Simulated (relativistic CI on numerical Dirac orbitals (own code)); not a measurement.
**Th III: q coefficients and field-shift factors**

These numbers are calculated, not measured: Dirac-Coulomb-Breit CI, KLI orbitals optimised for each configuration, valence Slater integrals scaled by 0.85, P86 correlation energy added to each configuration, derivatives by finite differences, QED left out (own radial code, finite nucleus).

Configuration list (outside the closed core [Rn]): 5f6d, 6d², 7s², 5f², 5f7p, 6d7p, 7s7p, 5f6f. Levels of other configurations are missing.

With x = (α/α₀)² − 1 an excitation energy changes as ω = ω₀ + qx; K = 2q/ω₀ is the relative enhancement. Terms are leading LS components, so labels can repeat. The field-shift factor is F = δν/δ⟨r²⟩ for the transition from the lowest level.

Lowest level 6d² ³F2.

```csv
Level,ω₀ (cm⁻¹),q (cm⁻¹),F (GHz/fm²)
6d² ³F3,2738.9,1428,2.52
5f6d ³H°4,2760.3,31620,-27.3
5f6d ³F°2,4410.5,32000,-27.2
6d² ³P0,5025.0,615.3,4.06
6d² ³F4,5073.3,2743,3.64
5f6d ¹G°4,5466.1,33320,-25.4
6d² ¹D2,6049.4,3431,0.59
5f6d ³H°5,6389.6,32650,-24.8
5f6d ³F°3,6784.6,33500,-25.5
6d² ³P1,6849.5,3553,0.783
5f6d ³F°4,9624.5,34940,-23.4
5f6d ³H°6,9683.2,34110,-22.4
6d² ³P2,9834.6,5301,3.25
5f6d ¹D°2,10299.9,33770,-24.9
5f6d ³G°3,10544.4,34670,-29
6d² ¹G4,10606.9,4970,1.28
7s² ¹S0,11883.7,-29240,91.8
5f6d ³D°1,12860.7,31820,-25.9
5f6d ³G°4,13130.3,35850,-26.9
5f6d ³D°2,14763.4,33390,-24.8
5f6d ³D°3,14999.4,33920,-25.5
5f6d ³P°1,15459.9,32580,-24.6
5f6d ³P°0,15500.1,33000,-24.6
```

For a near-neutral ion this model can misplace configurations by up to about 10,000 cm⁻¹ (more where the count of f electrons changes) and terms by 10 to 25 % of their spread. Rates follow the energies as ν³ (E1, M1) or ν⁵ (E2), so they and the lifetimes can be off by large factors. The fine structure of a lone outer electron comes out too small, for d and f at times inverted, and misplaced configurations move strength between like terms. The computed lowest level isn't the tabulated ground level, which NIST ASD gives as 5f 6d 3H°4.

(1) Which transition from the lowest level has the largest |K|?

## Answers

(1) 5f6d ³H°4 at 2760.3 cm⁻¹, K = 22.9.
